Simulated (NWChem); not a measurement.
The numbers come from NWChem runs, not from measurements. System: C$_{2}$H$_{5}$S, charge 0, spin multiplicity 2, at a geometry optimised with UPBE/def2-SVP. The structure started from a generated list of species. Its SCF solution wasn't tested for a lower state. Level: UPBE/def2-TZVP.

Job file:

```
start mol
memory heap 200 mb stack 900 mb global 1100 mb
geometry units angstroms nocenter noautoz noautosym
  C     -1.580551     0.529626     0.345927
  C     -0.517775    -0.462035     0.566126
  S      1.007142    -0.090329    -0.487377
  H     -1.646821     1.429238     0.977977
  H     -2.169476     0.512211    -0.583903
  H     -0.796354    -1.477509     0.216503
  H     -0.190370    -0.536058     1.621378
  H      1.278702     1.111833     0.093756
end
basis spherical
  * library def2-tzvp
end
dft
  xc xpbe96 cpbe96
  odft
  mult 2
  semidirect memsize 60000000 filesize 0
  iterations 100
end
task dft energy
```

Output (cleaned and shortened):

```
             Northwest Computational Chemistry Package (NWChem) 7.3.0
             --------------------------------------------------------

                                NWChem Input Module
                                -------------------

 Scaling coordinates for geometry "geometry" by  1.889725989
 (inverse scale =  0.529177249)

                             Geometry "geometry" -> ""
                             -------------------------

 Output coordinates in angstroms (scale by  1.889725989 to convert to a.u.)

  No.       Tag          Charge          X              Y              Z
 ---- ---------------- ---------- -------------- -------------- --------------
    1 C                    6.0000    -1.58055100     0.52962600     0.34592700
    2 C                    6.0000    -0.51777500    -0.46203500     0.56612600
    3 S                   16.0000     1.00714200    -0.09032900    -0.48737700
    4 H                    1.0000    -1.64682100     1.42923800     0.97797700
    5 H                    1.0000    -2.16947600     0.51221100    -0.58390300
    6 H                    1.0000    -0.79635400    -1.47750900     0.21650300
    7 H                    1.0000    -0.19037000    -0.53605800     1.62137800
    8 H                    1.0000     1.27870200     1.11183300     0.09375600

 Effective nuclear repulsion energy (a.u.)      98.0322458578

            Nuclear Dipole moment (a.u.)
            ----------------------------
        X                 Y               Z
 ---------------- ---------------- ----------------
    -0.0000056692    -0.0000056692    -0.0000056692


 Summary of "ao basis" -> "" (spherical)
 ------------------------------------------------------------------------------
       Tag                 Description            Shells   Functions and Types
 ---------------- ------------------------------  ------  ---------------------
 *                         def2-tzvp                  on all atoms

  pbe96 is a nonlocal functional; adding pw91lda local functional.

                                 NWChem DFT Module
                                 -----------------
[...]
   alpha     31     32     33     34     35     36     37     38     39     40
    beta     32     31     33     34     35     36     37     38     39     40
 overlap   0.669  0.777  0.988  0.982  0.941  0.934  0.906  0.882  0.996  0.997

   alpha     41     42     43     44     45     46     47     48     49     50
    beta     41     42     43     44     45     46     47     48     49     50
 overlap   0.997  0.997  0.991  0.987  0.991  0.988  0.956  0.951  0.995  0.995

   alpha     51     52     53     54     55     56     57     58     59     60
    beta     51     52     53     54     55     56     57     58     59     60
 overlap   0.985  0.995  0.800  0.807  0.985  0.990  0.997  0.997  0.941  0.794

   alpha     61     62     63     64     65     66     67     68     69     70
    beta     61     63     62     64     65     66     67     68     70     69
 overlap   0.845  0.891  0.951  0.979  0.989  0.994  0.995  0.945  0.727  0.785

   alpha     71     72     73     74     75     76     77     78     79     80
    beta     71     72     73     74     75     76     77     78     79     80
 overlap   0.995  0.994  0.929  0.931  0.796  0.778  0.909  0.996  0.975  0.993

   alpha     81     82     83     84     85     86     87     88     89     90
    beta     81     82     83     84     86     85     87     88     89     90
 overlap   0.997  0.993  0.963  0.960  0.935  0.916  0.997  0.999  1.000  0.998

   alpha     91     92     93     94     95     96     97     98     99    100
    beta     91     92     93     94     95     96     97     98     99    100
 overlap   0.997  0.999  0.995  0.982  0.817  0.784  0.949  0.995  0.987  0.810

   alpha    101    102    103    104    105    106    107    108    109    110
    beta    101    102    103    104    105    106    107    108    109    110
 overlap   0.852  0.934  0.988  0.904  0.875  0.961  0.928  0.929  0.987  0.984

   alpha    111    112    113    114    115    116    117    118    119    120
    beta    111    112    113    114    115    116    117    118    119    120
 overlap   0.996  0.998  0.996  0.996  0.999  0.999  0.999  0.999  0.999  0.999

   alpha    121    122    123    124    125    126    127    128    129
    beta    121    122    123    124    125    126    127    128    129
 overlap   1.000  0.999  1.000  1.000  1.000  1.000  1.000  1.000  1.000

     --------------------------
     Expectation value of S2:
     --------------------------
      <S2> =      0.7546 (Exact =     0.7500)

 center of mass
 --------------
 x =   0.10743462 y =  -0.03187359 z =  -0.07105013

 moments of inertia (a.u.)
 ------------------
         103.679718725057          38.550047951641          94.106104485893
          38.550047951641         328.650548690203          -1.580380129358
          94.106104485893          -1.580380129358         312.318779317480

     Multipole analysis of the density
     ---------------------------------

     L   x y z        total         alpha         beta         nuclear
     -   - - -        -----         -----         ----         -------
     0   0 0 0     -0.000000    -17.000000    -16.000000     33.000000

     1   1 0 0     -0.275247      1.009908     -1.285149     -0.000006
     1   0 1 0      0.133239     -0.291334      0.424578     -0.000006
     1   0 0 1      0.378665     -0.057703      0.436373     -0.000006

     2   2 0 0    -21.371823    -92.203188    -81.120634    151.951998
     2   1 1 0      1.146745     12.007421      9.877803    -20.738479
     2   1 0 1      0.811210     26.209299     23.161211    -48.559300
     2   0 2 0    -18.960590    -26.714889    -24.764079     32.518378
     2   0 1 1      0.727688     -0.200035      0.041658      0.886065
     2   0 0 2    -20.606998    -29.783473    -28.046437     37.222912

 Task  times  cpu:       17.4s     wall:       17.4s

 Total times  cpu:       17.5s     wall:       17.5s
```
